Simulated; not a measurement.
Results of a calculation; reference values are marked as such.
Species: the radium ion Ra82+. Configuration: [He] 2s2 2p2. Code: a radial shooting solver on a logarithmic mesh with Libxc functionals. Model: scalar-relativistic Kohn-Sham, r2SCAN, spin-polarised, spherical densities, finite nucleus; open shells are filled with parallel spins first (spin-orbit coupling, left out, can overturn this in heavy ions); meta-GGA in the generalised Kohn-Sham scheme; Fermi nuclear charge, rms radius 5.7211 fm.

Normalised radial functions P(r) = r R(r), r in bohr:

```
   r/bohr * 2s up, o 2s down, + 2p down (the largest magnitude, 4.23, reaches the edge; | marks zero, & curves that meet)
0.0009054                             +     &
 0.001097                             +      &
 0.001319                             +       &
 0.001585                             +        &
 0.001921                             |+        &
 0.002309                             |+         &
 0.002775                             |+          &
 0.003362                             | +          &
 0.004042                             | +           &
 0.004858                             |  +           &
 0.005886                             |   +          &
 0.007075                             |    +         &
 0.008505                             |     +       &
  0.01031                             |       +   &
  0.01239                             |        &+
  0.01489                             |    &       +
  0.01804                             &               +
  0.02169                       &     |                  +
  0.02607                &            |                     +
  0.03158          &                  |                        +
  0.03796     &                       |                         +
  0.04563  &                          |                         +
  0.05529  &                          |                        +
  0.06646     &                       |                     +
  0.07989          &                  |                +
   0.0968                &            |           +
   0.1164                     &       |      +
   0.1399                         &   |   +
   0.1695                            &|+
   0.2037                             &
```

2s up: eigenvalue -28238 eV, 1 radial node at r = 0.0179 bohr, <r> = 0.0594 bohr, 90 % of the charge inside 0.0922 bohr. 2s down: eigenvalue -28125 eV, 1 radial node at r = 0.0179 bohr, <r> = 0.0595 bohr, 90 % of the charge inside 0.0924 bohr. 2p down (empty): eigenvalue -25214 eV, 0 radial nodes, <r> = 0.0543 bohr, 90 % of the charge inside 0.0883 bohr.

The run behind this took 0.06 s on one thread (processor not recorded).
